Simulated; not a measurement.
The numbers below are computed, except where a source is named.
Q: Ionisation ladder of radium, from Ra66+ to Ra87+. Each ion is in the ground configuration listed by NIST, and IE = E(next ion) - E(this ion), with E = 0 for the bare nucleus. Level of theory: Dirac Kohn-Sham, exchange-only PBE, spin-unpolarised, spherical densities, finite nucleus; open shells fill j = l - 1/2 first; Fermi nuclear charge, rms radius 5.7211 fm (a radial shooting solver on a logarithmic mesh with Libxc functionals).

species  configuration  IE, Delta-SCF (eV)  <r> HOMO (bohr)
Ra66+         [Ar] 3d4              7729.6            0.133
Ra67+         [Ar] 3d3                   ?            0.133
Ra68+         [Ar] 3d2              8081.4            0.132
Ra69+         [Ar] 3d1              8259.2            0.131
Ra70+             [Ar]                   ?            0.153
Ra71+     [Ne] 3s2 3p5                   ?            0.152
Ra72+     [Ne] 3s2 3p4              9052.3            0.152
Ra73+     [Ne] 3s2 3p3              9205.4            0.151
Ra74+     [Ne] 3s2 3p2                   ?            0.136
Ra75+     [Ne] 3s2 3p1             10391.0            0.136
Ra76+         [Ne] 3s2             10760.8            0.145
Ra77+         [Ne] 3s1             10916.5            0.145
Ra78+             [Ne]               22953           0.0577
Ra79+     [He] 2s2 2p5               23362           0.0574
Ra80+     [He] 2s2 2p4               23772           0.0571
Ra81+     [He] 2s2 2p3               24183           0.0568
Ra82+     [He] 2s2 2p2               27953           0.0475
Ra83+     [He] 2s2 2p1               28446           0.0472
Ra84+         [He] 2s2               29161           0.0582
Ra85+         [He] 2s1               29538           0.0580
Ra86+             [He]              117505           0.0145
Ra87+              1s1              119008           0.0144

Estimate the withheld Delta-SCF values.

A: Ra67+: 7904.8 eV (NIST 7890); Ra70+: 8746.7 eV (NIST 8730); Ra71+: 8899.3 eV (NIST 8880); Ra74+: 10221.4 eV (NIST 10190).

Beside tabulated values, note that spin-unpolarised runs miss the spin-polarisation part of the exchange energy of open shells.

Time and hardware: 22 timed runs behind this took 0.01 to 0.06 s of wall time each (median 0.04 s), on one thread (processor not recorded).
